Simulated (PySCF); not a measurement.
Simulated C 1s region for `C#CCCCC#N`, binding energy against the vacuum level.

Every computed line was given a Gaussian of 0.7 eV full width at half maximum and an area set by the number of equivalent atoms; the highest printed point is 100. Level of theory: PySCF, delta-SCF UKS SCAN, pcX-2 on the ionised atom, pcseg-1 elsewhere, spin-free X2C.

binding energy (eV), intensity and a bar:
```
    289.5          0 
    289.6          1 
    289.7          2 
    289.8          3 #
    289.9          7 ##
    290.0         12 ####
    290.1         20 ######
    290.2         28 ########
    290.3         37 ###########
    290.4         45 ##############
    290.5         51 ###############
    290.6         54 ################
    290.7         56 #################
    290.8         56 #################
    290.9         56 #################
    291.0         55 ################
    291.1         54 ################
    291.2         54 ################
    291.3         56 #################
    291.4         60 ##################
    291.5         65 ####################
    291.6         71 #####################
    291.7         77 #######################
    291.8         83 #########################
    291.9         88 ###########################
    292.0         94 ############################
    292.1         99 ##############################
    292.2        100 ##############################
    292.3         96 #############################
    292.4         85 ##########################
    292.5         70 #####################
    292.6         52 ###############
    292.7         35 ##########
    292.8         21 ######
    292.9         11 ###
    293.0          5 ##
    293.1          2 #
    293.2          1 
    293.3          0
```

**Question.** How many maxima does the curve show, and how many computed lines lie under it?

**Answer.** The curve has 2 maxima (at 290.8 and 292.2 eV). Under it lie 6 lines from 6 inequivalent carbon sites. At this width some lines have no maximum of their own.

**Question.** Decompose the envelope and assign each component. Numbering: `[CH:1]#[C:2][CH2:3][CH2:4][CH2:5][C:6]#[N:7]`.

**Answer.** 
| position (eV) | relative area | line | atoms | environment |
| --- | --- | --- | --- | --- |
| 290.46 | 1 | C 1s | C1 | terminal alkyne carbon |
| 290.96 | 1 | C 1s | C2 | alkyne carbon |
| 291.53 | 1 | C 1s | C4 | chain CH2 carbon |
| 291.90 | 1 | C 1s | C3 | propargylic carbon |
| 292.31 | 1 | C 1s | C6 | nitrile carbon |
| 292.32 | 1 | C 1s | C5 | sp3 carbon next to a nitrile |

**Question.** What are the centre and the root-mean-square width of the whole band?

**Answer.** The area-weighted mean of the lines is 291.58 eV. Their own spread about it is 0.68 eV (rms) and each Gaussian has σ = 0.7/2.355 = 0.30 eV; the variances add, which gives 0.75 eV.

The listed C 1s values span 1.86 eV, from C1 (bonded to C (triple bond) and H) to C5 (bonded to 2 C and 2 H). Summing the Pauling electronegativity differences to the bonded atoms, each weighted by its formal bond order, gives -0.35 for the lowest site and -0.70 for the highest; the largest sum, +1.47, belongs to C6, 0.01 eV below the top. The smallest sum, -0.70, belongs to C4, 1.07 eV above the lowest. The values 292.31 and 292.32 eV lie too close for their order to be trusted.

The curve has no shake-up lines and no vibrational structure. Spin contamination (⟨S²⟩ against 0.75 for a pure doublet) is marked for C 1s of C2 (0.87), which makes this value less certain. The structure is a single PBE0-D3(BJ)/def2-SVP conformer in the gas phase; no vibrational or solvent corrections.

The values belong to the conformer `[CH:1]#[C:2][CH2:3][CH2:4][CH2:5][C:6]#[N:7]`: C2–C3–C4–C5 61°, C3–C4–C5–C6 63°.

Run time: the PySCF run behind this (14 atoms in its input) needed 76 s of wall time on one thread (processor not recorded).
